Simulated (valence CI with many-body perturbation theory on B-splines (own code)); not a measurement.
Values are calculated unless marked as measured or tabulated.
Run record, Rf33+

Method: valence CI with perturbative core correlation (CI+MBPT): three valence electrons over a frozen Dirac-Fock core [Xe] 4f14, radial functions for each j: 9 s, 9 p, 10 d, 8 f, 5 g, 3 h, 1 i, with the one-electron correlation potential Σ1 (screened to all orders), the two-electron term Σ2, the three-electron term Σ3, Breit, model QED; selected single and double excitations, second order for the rest (own B-spline code, finite nucleus).

Command, and the settings that its task file holds:

```sh
python run_cv.py task.json out
```

```
atom Rf  Z=104  mass_number=267  rms_radius_fm=5.9532
core [Xe] 4f14
valence 5d3
avg = 1
basis = L
breit = 1
cap = 40000
capref = 1200
cscale = 1
de = 0.0
dress = 0
eps = 2e-08
h = 0.27
hh = 1
l2 = 3
lcore = 6
maxit = 60
n2 = 5
natural = 1
nlev = 60
nno = [6, 6, 7, 6, 4, 3, 1]
nroot = 26
nsp = [3, 3, 3, 2, 1, 0, 0]
pt2 = 1
qed = 1
rpa = 1
s1 = 1
s2 = 1
s3 = 1
screen = 1
tol = 2e-05
```

Roughly how long does this run take on one core of Intel(R) Xeon(R) 6975P-C (Granite Rapids), and how much memory?

58 s on 1 thread of Intel(R) Xeon(R) 6975P-C (Granite Rapids) (shared host), peak memory 0.72 GiB.

Log. The first blocks belong to the next ion, which gives the ionisation energy. Fields: 2J, parity (1 odd), roots, reference size, generating configurations, candidates as configurations/state functions, variational space P, stored matrix elements, Davidson steps; e2 is the range of second-order energies in hartree. The first line gives the box (bohr), its intervals, the orbitals and the steps of their self-consistent field. Window is the range of levels sought, series limit the energy at which the first omitted orbital would enter, core excitation an estimate of the first excitation out of the core, left out the lowest levels not solved, and shifts from estimates the range by which levels moved from their first estimate, all in cm⁻¹.

```
rmax 5.5 intervals 59 orbitals 81 references ['5d3', '5d2 5f', '5d2 6s', '5d2 6p', '5d 5f2'] scf 3 t 1.4
2J=4 par=0 roots 2 ref 43 generators 2 cand 1141/1141 P 738/738 nnz 0 it 0
2J=4 par=0 roots 2 ref 43 generators 6 cand 446/446 P 937/937 nnz 0 it 0
   second order: generators 9 cand 247/247 e2 -0.00000 -0.00000
2J=0 par=0 roots 2 ref 16 generators 3 cand 345/345 P 323/323 nnz 0 it 0
2J=0 par=0 roots 2 ref 16 generators 4 cand 38/38 P 341/341 nnz 0 it 0
   second order: generators 8 cand 20/20 e2 -0.00000 -0.00000
reference levels 674, estimated 19, window 653945 1/cm; series limit 4827339, core excitation 1111281
2J=3 par=0 roots 5 ref 71 generators 6 cand 3583/8981 P 1762/4729 nnz 5.9e+06 it 4
2J=3 par=0 roots 5 ref 71 generators 11 cand 5494/13891 P 2385/6334 nnz 9.7e+06 it 5
   second order: generators 18 cand 6254/15891 e2 -0.00002 -0.00001
2J=5 par=0 roots 5 ref 85 generators 4 cand 3990/12167 P 1798/5701 nnz 8.6e+06 it 4
2J=5 par=0 roots 5 ref 85 generators 8 cand 4511/13952 P 2467/7731 nnz 1.5e+07 it 4
   second order: generators 16 cand 6737/21249 e2 -0.00002 -0.00001
2J=7 par=0 roots 3 ref 80 generators 2 cand 2394/7097 P 1674/5413 nnz 7.9e+06 it 4
2J=7 par=0 roots 3 ref 80 generators 7 cand 6102/20742 P 2278/7372 nnz 1.4e+07 it 5
   second order: generators 11 cand 6980/24161 e2 -0.00002 -0.00001
2J=9 par=0 roots 3 ref 68 generators 3 cand 2088/6093 P 1605/5031 nnz 7.1e+06 it 4
2J=9 par=0 roots 3 ref 68 generators 7 cand 4337/14134 P 2094/6620 nnz 1.2e+07 it 4
   second order: generators 13 cand 6833/23574 e2 -0.00002 -0.00001
2J=1 par=0 roots 2 ref 40 generators 2 cand 1623/2586 P 1435/2364 nnz 0 it 4
2J=1 par=0 roots 2 ref 40 generators 6 cand 3723/6107 P 1959/3252 nnz 2.7e+06 it 4
   second order: generators 12 cand 6128/9787 e2 -0.00001 -0.00001
2J=11 par=0 roots 1 ref 44 generators 1 cand 1801/4901 P 1143/3319 nnz 3.5e+06 it 4
2J=11 par=0 roots 1 ref 44 generators 4 cand 5616/17999 P 1563/4561 nnz 6e+06 it 4
   second order: generators 7 cand 6588/21351 e2 -0.00002 -0.00002
left out: unestimated 1571140, estimated none, shifts from estimates -15 to 6
operators 5.5
```

The Davidson iterations converged.

The last digits are not significant, and no measured levels were compared; by estimate large intervals hold to a few tenths of a per cent, small ones and those within an open d or f shell to about a per cent. Only levels of the ground parity were solved; by the run's estimate the other parity begins above the list, which can be wrong where configurations are misplaced.

```
Valence energy                            : -122.9115 hartree
Ionisation energy                         : 1074.9 eV (NIST: 1073 ± 5 eV (theoretical))
Reference configurations for the orbitals : 5d3, 5d2 5f, 5d2 6s, 5d2 6p, 5d 5f2
Radial orbitals                           : 81
Box radius                                : 5.543 bohr
Largest variational space                 : 7731
Lowest levels                             : (5d3/2^3) J=3/2 0.000, (5d3/2^2 5d5/2) J=5/2 [a] 22.726, (5d3/2^2 5d5/2) J=3/2 24.242, (5d3/2^2 5d5/2) J=7/2 25.754, (5d3/2^2 5d5/2) J=9/2 25.774, (5d3/2^2 5d5/2) J=1/2 25.794, (5d3/2^2 5d5/2) J=5/2 [b] 32.279, (5d3/2 5d5/2^2) J=7/2 [a] 47.995, (5d3/2 5d5/2^2) J=9/2 49.490, (5d3/2 5d5/2^2) J=3/2 [a] 50.572, (5d3/2 5d5/2^2) J=1/2 51.399, (5d3/2 5d5/2^2) J=5/2 [a] 51.583, (5d3/2 5d5/2^2) J=11/2 52.176, (5d3/2 5d5/2^2) J=5/2 [b] 54.307 eV
```

Levels are named by their leading jj configuration (3d3/2^4 stands for four electrons in 3d with j = 3/2), which in mixed levels can hold well under half, so a name can repeat and another be missing. Letters in brackets count levels of one name in rising energy.
